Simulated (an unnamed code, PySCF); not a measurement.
Lewis adduct: BFH2 (SMILES BF) (first 4 atoms) with NH3 (SMILES N); geometry from B3LYP-D3(BJ)/def2-TZVP, rigid monomers moved along the line of their centres of mass till B1···N5 is 2.31 Å.
(charge 0, multiplicity 1):
```
atom    x (Å)    y (Å)   z (Å)
----  -------  -------  ------
B     -0.1265  -0.3731  1.4373
F      0.9369   0.3792  0.9221
H     -1.2210   0.0935  1.2095
H     -0.0257  -1.5662  1.2531
N     -0.0737  -0.2741  3.7469
H     -0.1239   0.7093  4.0010
H      0.8335  -0.6297  4.0378
H     -0.7980  -0.7781  4.2505
```

Monomers are frozen at their geometry in the pair; levels with a basis set take the counterpoise correction.

Cores are frozen in the correlated methods. CBS(a, b) extrapolates the correlation energy as X⁻³ and adds the Hartree–Fock energy of set b.

Codes used: unnamed code (Gaussian orbitals); PySCF for the dispersion terms. Values without a source in brackets are computed.

PBE/def2-TZVPPD gives -20.58 kcal/mol for the interaction energy.

Task: Predict the shift from PBE, with its sign, for: PBE-D3(BJ)/def2-TZVPPD, r2SCAN/def2-TZVPPD, B3LYP/def2-TZVPPD, wB97M-V/def2-TZVPPD, MP2/CBS(aug-cc-pVDZ, aug-cc-pVTZ), MP2/CBS(aug-cc-pVDZ, aug-cc-pVTZ) + ΔCCSD(T)/aug-cc-pVDZ.

Result: PBE-D3(BJ)/def2-TZVPPD -0.95; r2SCAN/def2-TZVPPD -0.86; B3LYP/def2-TZVPPD 1.99; wB97M-V/def2-TZVPPD 0.37; MP2/CBS(aug-cc-pVDZ, aug-cc-pVTZ) 0.95; MP2/CBS(aug-cc-pVDZ, aug-cc-pVTZ) + ΔCCSD(T)/aug-cc-pVDZ 1.29 kcal/mol. 4 of 6 lie above PBE; the widest gap is to B3LYP/def2-TZVPPD.

The unnamed code is an electronic-structure program.
